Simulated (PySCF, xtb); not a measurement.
bromotrifluoromethane (CBrF3), SMILES FC(F)(F)Br.

Harmonic wavenumbers (cm⁻¹) from GFN2-xTB (xtb 6.7.1) at its own minimum, in rising order: 269, 269, 292, 479, 479, 655, 990, 1120, 1120.

Problem. What does PBE-D3(BJ)/def2-SVP in PySCF give at its own minimum? (An estimate is asked for; the answer gives what the named calculation found.)

Solution. 292, 292, 328, 535, 535, 741, 1049, 1211, 1211. Paired by order, the mean absolute difference is 58 cm⁻¹ and the zero-point energies are 8.1 and 8.9 kcal/mol.
